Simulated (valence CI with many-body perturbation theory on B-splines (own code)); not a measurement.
Values are calculated unless marked as measured or tabulated.
Ladder of approximations for Bh⁹¹⁺

Level of theory: configuration interaction combined with many-body perturbation theory (CI+MBPT): six valence electrons over a frozen Dirac-Fock core [Ne], a basis of 9 s, 9 p, 8 d, 6 f, 3 g, 1 h functions for each j, with the one-electron correlation potential Σ1 (screened to all orders), the two-electron term Σ2, the three-electron term Σ3, Breit, model QED; selected single and double excitations, second order for the rest, scaled by the run's own slope (own B-spline code, finite nucleus).

The last digits are not significant, and no measured levels were compared; by estimate large intervals hold to a few tenths of a per cent, small ones and those within an open d or f shell to about a per cent. Among the levels kept, up to 1500 cm⁻¹ of a level comes from second order outside the variational space, and about a tenth of that is noise between levels of different J, which matters for small intervals.

Each rung adds one term. CI alone is the Dirac-Coulomb CI over the frozen core; QED comes last and gives the full result, which names the levels. Energies are above (3s^2 3p1/2^2 3p3/2^2) J=2 on the same rung, in eV.

Levels are named by their leading jj configuration (3d3/2^4 stands for four electrons in 3d with j = 3/2), which in mixed levels can hold well under half, so a name can repeat and another be missing.

| Level | CI alone | + Σ1 | + Σ2 | + Σ3 | + Breit | Full |
| --- | --- | --- | --- | --- | --- | --- |
| (3s^2 3p1/2^2 3p3/2^2) J=0 | 30.4 | 30.4 | 30.4 | 30.3 | 32.3 | 32.3 |
| (3s^2 3p1/2^2 3p3/2 3d3/2) J=2 | 388.0 | 387.6 | 387.1 | 386.7 | 386.9 | 381.9 |
| (3s^2 3p1/2^2 3p3/2 3d3/2) J=3 | 403.8 | 403.4 | 402.9 | 402.4 | 401.0 | 395.9 |
| (3s^2 3p1/2^2 3p3/2 3d3/2) J=1 | 402.6 | 402.3 | 401.7 | 401.2 | 402.0 | 396.9 |
| (3s^2 3p1/2^2 3p3/2 3d3/2) J=0 | 401.1 | 400.8 | 400.3 | 399.9 | 402.7 | 397.6 |
| (3s^2 3p1/2^2 3d3/2^2) J=2 | 792.9 | 792.1 | 791.1 | 790.1 | 790.8 | 780.6 |
| (3s^2 3p1/2^2 3d3/2^2) J=0 | 831.9 | 831.1 | 830.2 | 829.1 | 833.5 | 823.3 |
| (3s^2 3p1/2^2 3p3/2 3d5/2) J=4 | 839.0 | 839.0 | 838.6 | 838.0 | 828.3 | 824.2 |
| (3s^2 3p1/2^2 3p3/2 3d5/2) J=2 | 853.3 | 853.3 | 852.7 | 852.1 | 843.9 | 839.8 |
| (3s^2 3p1/2^2 3p3/2 3d5/2) J=3 | 881.3 | 881.3 | 880.5 | 879.7 | 870.7 | 866.5 |
| (3s^2 3p1/2^2 3p3/2 3d5/2) J=1 | 898.4 | 898.4 | 897.7 | 896.8 | 890.4 | 886.2 |
| (3s^2 3p1/2^2 3d3/2 3d5/2) J=3 | 1253.3 | 1252.9 | 1251.8 | 1250.6 | 1242.2 | 1233.0 |
| (3s^2 3p1/2^2 3d3/2 3d5/2) J=2 | 1270.0 | 1269.6 | 1268.5 | 1267.3 | 1259.5 | 1250.3 |
| (3s^2 3p1/2^2 3d3/2 3d5/2) J=4 | 1278.6 | 1278.2 | 1277.2 | 1275.9 | 1264.6 | 1255.3 |
| (3s^2 3p1/2^2 3d3/2 3d5/2) J=1 | 1277.4 | 1277.0 | 1275.8 | 1274.6 | 1270.0 | 1260.7 |
| (3s^2 3p1/2^2 3d5/2^2) J=4 | 1727.2 | 1727.2 | 1726.0 | 1724.6 | 1706.5 | 1698.2 |
| (3s^2 3p1/2^2 3d5/2^2) J=2 | 1741.0 | 1741.0 | 1739.8 | 1738.4 | 1723.2 | 1714.9 |
| (3s^2 3p1/2^2 3d5/2^2) J=0 | 1778.4 | 1778.4 | 1777.3 | 1775.9 | 1764.6 | 1756.3 |
| (3s^2 3p1/2 3p3/2^3) J=1 | 2303.6 | 2304.3 | 2304.9 | 2304.8 | 2280.6 | 2280.5 |

Problem. How does the ionisation energy move along the ladder, and which term matters most?

Solution. CI alone 14333, + Σ1 14334, + Σ2 14334, + Σ3 14333, + Breit 14316, + QED 14312 eV. The largest step is Breit, -17 eV. NIST lists 14300 ± 300 eV (theoretical).

Timing: the calculation behind this took 5.7 min of wall time on one thread of Intel Xeon at 2.3 GHz. The host was shared with other jobs.
